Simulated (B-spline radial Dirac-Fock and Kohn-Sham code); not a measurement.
# Diagram lines of Es²³⁺

System: einsteinium as Es²³⁺ in the configuration 1s2 2s2 2p6 3s2 3p6 3d10 4s2 4p6 4d10 4f14 5s2 5p6 5d8.

The computed values come from a radial finite-basis atomic code: Dirac-Fock (average of configuration) total-energy differences with a finite nucleus, the Breit interaction including its frequency dependence, and self-energy and vacuum-polarisation corrections. A line energy is the difference of two single-hole energies; the list is a selection of electric-dipole transitions between resolved j subshells. Correlation energy is missing from these numbers.

```tsv
line	energy (eV)	wavelength (Å)
K-N3	137070.1	0.090453
K-N2	136713.6	0.090689
K-M3	133126.1	0.093133
K-M2	131827.6	0.094050
K-L3	118009.7	0.10506
K-L2	112528.4	0.11018
L1-O3	26585.5	0.46636
L1-N3	25469.6	0.48679
L1-N2	25113.2	0.49370
L2-N1	23990.2	0.51681
L1-M3	21525.6	0.57599
L1-M2	20227.1	0.61296
L3-O1	19991.2	0.62019
L2-M1	18877.5	0.65678
L3-N1	18508.9	0.66986
L3-M1	13396.2	0.92552
```
